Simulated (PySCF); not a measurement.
C₄H₄ClF. Atoms are numbered in the order given.

```xyz
10

C     -0.0147    -2.9153     0.0000
C      0.6770    -1.7659     0.0000
C      0.0585    -0.4503     0.0000
F     -1.2794    -0.4384     0.0000
C      0.7437     0.7075     0.0000
Cl    -0.0157     2.2556     0.0000
H     -1.1069    -2.9165     0.0000
H      0.4965    -3.8800     0.0000
H      1.7709    -1.7710     0.0000
H      1.8334     0.7119     0.0000
```

The structure is a stationary point at B3LYP-D3(BJ)/def2-SVP. Other conformers were not sampled.

The numbers are results of CAM-B3LYP/def2-TZVP (PySCF), not measurements.

ESP charges are fitted to the potential on shells at 1.4 to 2.0 van der Waals radii. Atomic charges (e):

| atom | Mulliken | IAO | Löwdin | meta-Löwdin | ESP fit |
|---|---|---|---|---|---|
| C1 | -0.28 | -0.29 | -0.18 | -0.24 | -0.39 |
| C2 | -0.17 | -0.16 | -0.18 | -0.13 | -0.24 |
| C3 | 0.27 | 0.30 | -0.33 | 0.29 | 0.45 |
| F4 | -0.19 | -0.27 | 0.21 | -0.26 | -0.17 |
| C5 | -0.14 | -0.23 | -0.46 | -0.18 | -0.43 |
| Cl6 | -0.06 | 0.00 | 0.38 | -0.02 | -0.01 |
| H7 | 0.15 | 0.16 | 0.13 | 0.13 | 0.20 |
| H8 | 0.14 | 0.16 | 0.13 | 0.13 | 0.19 |
| H9 | 0.13 | 0.16 | 0.16 | 0.13 | 0.17 |
| H10 | 0.16 | 0.17 | 0.14 | 0.15 | 0.23 |

Computed Mayer and Wiberg (Löwdin basis) orders of the bonds:
| bond | Mayer | Wiberg |
|---|---|---|
| C1–C2 | 1.84 | 2.10 |
| C2–C3 | 1.05 | 1.26 |
| C3–F4 | 1.07 | 1.71 |
| C3–C5 | 1.75 | 1.93 |
| C5–Cl6 | 1.15 | 1.74 |
| C1–H7 | 0.96 | 0.89 |
| C1–H8 | 0.97 | 0.89 |
| C2–H9 | 0.95 | 0.82 |
| C5–H10 | 0.95 | 0.86 |
